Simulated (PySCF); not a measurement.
Molecule: [Ti(CH3)2Cl2] (SMILES [CH3][Ti]([CH3])([Cl])[Cl]).

Geometry:
```csv
atom,x (Å),y (Å),z (Å)
C1,1.486,-0.664,0.274
Ti2,0.074,0.785,0.226
C3,-1.570,-0.139,-0.511
Cl4,0.734,2.262,-1.236
Cl5,-0.347,1.423,2.275
H6,1.118,-1.495,0.900
H7,2.411,-0.248,0.707
H8,1.677,-1.013,-0.755
H9,-2.271,0.623,-0.889
H10,-2.044,-0.726,0.293
H11,-1.257,-0.801,-1.336
```

Geometry PBE0-D3(BJ)/def2-SVP throughout; GIAO in PySCF 2.14.0 with density-fitted response routines, gas phase, one conformer, non-relativistic; equivalent atoms averaged; basis pcSseg-1.

Problem. How do the absolute shieldings σ depend on the functional? (ppm; last column core-seconds on shared hosts with different chips, so compare them loosely; the GGAs took longer than the global hybrids here, which isn't the general rule, and the cause wasn't traced)

Solution. 
```csv
functional,kind,C1/C3,Ti2,Cl4/Cl5,H6/H7/H8/H9/H10/H11,core-s
HF,Hartree–Fock,102.9,-1345.0,443.5,29.66,16
LDA,LDA,88.1,-1963.4,84.5,27.88,29
PBE,GGA,96.9,-1844.3,150.4,28.49,36
BLYP,GGA,92.8,-1867.4,124.9,28.73,36
BP86,GGA,95.0,-1861.8,142.6,28.52,36
OPBE,GGA,105.3,-1828.2,201.0,28.50,36
KT2,GGA,103.0,-1799.3,192.1,28.49,36
KT3,GGA,105.5,-1797.2,209.3,28.73,36
B97-D,GGA,95.8,-1933.3,144.1,28.68,36
B3LYP,global hybrid,90.6,-1882.0,178.4,28.79,27
PBE0,global hybrid,94.6,-1840.7,218.8,28.62,18
mPW1PW91,global hybrid,93.1,-1855.4,212.5,28.67,27
WP04,global hybrid,81.3,-2059.2,139.2,28.98,17
B97-2,global hybrid,95.8,-1883.3,217.4,28.72,16
BHandHLYP,global hybrid,90.5,-1782.4,271.2,28.99,17
CAM-B3LYP,range-separated hybrid,92.1,-1897.9,224.5,28.77,26
wB97X-D,range-separated hybrid,96.0,-1868.4,249.2,28.78,28
LC-wPBE,range-separated hybrid,99.3,-1877.5,294.3,28.78,34
```

Problem. Which nucleus moves most, in ppm?

Solution. Ti2 (Ti bonded to 2 C, 2 Cl): from -2059.2 ppm with WP04 to -1345.0 ppm with HF. The smallest spread is 1.78 ppm, at H6/H7/H8/H9/H10/H11. Proton shifts span only some 12 ppm, so a few tenths of a ppm matter as much there as several ppm in carbon.

Hardware for the timed runs behind this: one thread of Arm Neoverse V1 or Intel Xeon Platinum 8488C (where recorded). Some machines were shared with other jobs.
